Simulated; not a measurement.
An input meant for (Br2In-mu-Cl)2 (In2Br4Cl2) (charge 0, singlet).

```yaml
crystal:
  periodic: [false, false, false]
  atoms:
    - {symbol: In, position_ang: [-0.628260, -0.961270, -1.436241]}
    - {symbol: Br, position_ang: [-3.066004, -1.233733, -1.599234]}
    - {symbol: Br, position_ang: [1.072778, -1.833045, -2.982249]}
    - {symbol: Cl, position_ang: [-0.107277, 1.480350, -0.944151]}
    - {symbol: Xx, position_ang: [0.627080, 0.961553, 1.436452]}
    - {symbol: Br, position_ang: [-1.058638, 1.845704, 2.992134]}
    - {symbol: Br, position_ang: [3.067525, 1.218506, 1.584463]}
    - {symbol: Cl, position_ang: [0.092796, -1.478075, 0.948826]}
basis:
  gaussian: {orbitals: def2-mTZVP}
hamiltonian: {xc: {name: wPBEh}}
scf: {omitted_lower_state_checks: [starts]}
output: {forces: true}
```

```sh
$ dft run in.yaml --threads 2 --pin off --events-out ev --progress --plain --max-ram 32768MiB --backend cpu
```

Output, abridged:

```
Error: YAML parse error: error: line 8 column 16: `Xx` is not an element symbol (H … Og, case-exact)
 6 |     - {symbol: Br, position_ang: [1.072778, -1.833045, -2.982249]}
 7 |     - {symbol: Cl, position_ang: [-0.107277, 1.480350, -0.944151]}
 8 |     - {symbol: Xx, position_ang: [0.627080, 0.961553, 1.436452]}
 9 |     - {symbol: Br, position_ang: [-1.058638, 1.845704, 2.992134]}
10 |     - {symbol: Br, position_ang: [3.067525, 1.218506, 1.584463]}
```

(1) What is wrong with this run?

## Answers

(1) An element symbol is wrong. The input was rejected before any iteration.

Time and hardware: the calculation behind this (8 atoms in its input) lasted 0.05 s of wall time on 2 threads of AMD EPYC 7R13. The host was shared, so the time is rough. The program was a development build.
